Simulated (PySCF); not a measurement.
Input of a run (PBE0-D3(BJ)/def2-SVP geometry optimisation, gas phase, def2 core potentials past Kr (PySCF 2.14.0)), started from GFN1-xTB:
```
{"job": {"xc": "PBE0", "basis": "def2-SVP", "d3": "d3bj", "grid": 1, "maxiter": 40, "shake": 0.03, "kind": "geom"}, "charge": 0, "multiplicity": 1}
Hf     0.493860    -0.059880    -1.507230
C     -0.811880    -0.051160     0.620410
C     -2.306010    -0.185360     0.791100
O     -2.699690    -1.238540     0.872970
C      0.117970    -1.155200     0.618530
C      1.417750    -0.597370     0.663200
C      1.365700     0.806040     0.673740
C      0.024340     1.182720     0.641230
H     -2.791800     0.801120     0.980090
H     -0.168960    -2.181790     0.810220
H      2.316550    -1.188630     0.840870
H      2.186450     1.497750     0.830990
H     -0.506120     2.199020     0.748250
Cl     2.487560     0.202370    -2.440890
Cl    -0.730220     1.728330    -2.512560
Cl    -0.429850    -1.793350    -2.564500
```

Output (energies in Eh, forces in Eh/bohr):
```
step   0  E = -1734.26865835  max force = 0.144421
step   1  E = -1734.29229467  max force = 0.071954
step   2  E = -1734.30443081  max force = 0.033196
step   3  E = -1734.31035550  max force = 0.012197
step   4  E = -1734.31307476  max force = 0.006970
step   5  E = -1734.31405667  max force = 0.004983
step   6  E = -1734.31428897  max force = 0.002759
step   7  E = -1734.31439960  max force = 0.001747
step   8  E = -1734.31444070  max force = 0.001115
step   9  E = -1734.31445091  max force = 0.000428
optimisation converged
```

Summarise the run.

The energy falls by 28.7 kcal/mol over 10 energy and gradient evaluations, the largest force component goes from 0.1444 to 4.3e-04 Eh/bohr, and the atoms move by 0.136 Å rms after alignment. The bond that changes most is Hf1–Cl14 (ends: hafnium bonded to 5 C and 3 Cl; chlorine bonded to Hf), which lengthens by 0.132 Å. Bonds longer at the end by more than 0.005 Å: 10 of 20; shorter: 7. Among the angles that change most is Hf1–C5–H10, from 128.7° to 118.3°. Among the dihedrals that turn most is H10–C5–C6–C7, from -166° to 179°. The energy never rose by more than 1e-6 Eh on the way. The first step brought 52 % of the lowering.

What are the final bond lengths?

Hf1–C2 2.498 Å, Hf1–C5 2.507 Å, Hf1–C6 2.505 Å, Hf1–C7 2.508 Å, Hf1–C8 2.512 Å, Hf1–Cl14 2.349 Å, Hf1–Cl15 2.352 Å, Hf1–Cl16 2.344 Å, C2–C3 1.476 Å, C2–C5 1.425 Å, C2–C8 1.425 Å, C3–O4 1.204 Å, C3–H9 1.118 Å, C5–C6 1.407 Å, C5–H10 1.089 Å, C6–C7 1.425 Å, C6–H11 1.090 Å, C7–C8 1.408 Å, C7–H12 1.090 Å, C8–H13 1.090 Å. Numbering counts from 1 in the input's order; the species is Hf(C5H4CHO)Cl3 (`O=C[c-]12->[Hf+]345([Cl])([Cl])([Cl])<-[cH]([cH]->3[cH]->41)[cH]->52`).

The run used 209 basis functions and 81 SCF cycles in all.

No frequency check.

Cost: the PBE0-D3(BJ)/def2-SVP geometry optimisation behind this (16 atoms in its input) needed 15 min (wall time) on one thread of Intel Xeon at 2.5 GHz, with a peak memory of 1.2 GiB. The host was shared, so the time is rough.
